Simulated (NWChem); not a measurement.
```
           SMILES  formula       geometry optimised at
-  --------------  -------  --------------------------
A  FC(F)=C=C(F)Cl   C3ClF3  B3LYP/6-31G* (spherical d)
B  [OH][HfH2][OH]   HfH4O2               PBE0/def2-SVP
C        C#CB(O)O  C2H3BO2               PBE0/def2-SVP
D      [GaH2][Br]   GaH2Br               PBE0/def2-SVP
```

### Question
Rank by dipole moment, lowest first, as NWChem gives it at B3LYP/def2-TZVP; def2 core potentials past Kr. Flexible species stand in one conformer each, which need not be the lowest.

### Answer
A (0.40 D), D (1.82 D), C (2.74 D), B (3.25 D)
